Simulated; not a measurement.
Isolated molecules relaxed with PBE0-D4/def2-TZVP; ΔE leaves out vibrations. CCSD(T)/CBS adds triple-zeta CCSD(T) − MP2 to the extrapolated MP2 energy (def2 sets, frozen cores). This one scheme is used for every species. DFT in def2-TZVPP. HSE06 is defined as in plane-wave codes. Scalar relativity is left out up to krypton. One conformer a species, not always the lowest.

Consider the ligand exchange at a Zn–C bond: `C[S][Zn][CH3]` + H₂S → `C[S][Zn][SH]` + CH₄.

```tsv
level	ΔE (kJ/mol)	difference from CCSD(T)/CBS
PBE-D4	-112.2	5.0
revPBE-D4	-111.9	5.3
ωB97M-V	-113.3	3.9
HSE06	-116.5	0.7
BHLYP	-121.0	-3.8
HF/def2-SVP	-127.7	-10.5
CCSD/def2-SVP	-109.6	7.6
HF/def2-QZVPP	-132.6	-15.4
SCS-MP2/def2-QZVPP	-115.8	1.4
MP2/CBS(def2)	-118.0	-0.8
CCSD(T)/CBS	-117.2	0
```

Largest T1 diagnostic among the species: 0.014.

In def2-TZVPP, CCSD(T) changes the Hartree–Fock value by +21.4 kJ/mol (the triples alone add +1.3 kJ/mol) and MP2 changes it by +20.5 kJ/mol. At CCSD(T), def2-SVP lies +9.0 kJ/mol from the extrapolated value and def2-TZVPP +7.0 kJ/mol. From BLYP to BHLYP (50 % exact exchange), in def2-TZVPP and without D4, ΔE moves by −9.6 kJ/mol.

CCSD(T)/CBS has its own doubt, a few kJ/mol, so smaller differences from it don't rank the levels.

Wall-clock times of runs on species here (3 to 10 atoms): CCSD(T)/def2-SVP single point (2 runs), 0.15 to 0.2 s each on 2 threads; PBE0-D4/def2-TZVP vibrational analysis (4 runs), 1.7 s to 2.2 min each on 2 to 4 threads. The processor was Arm Neoverse V2 (where recorded). Some hosts were shared, so the times are rough. The program was a development build.
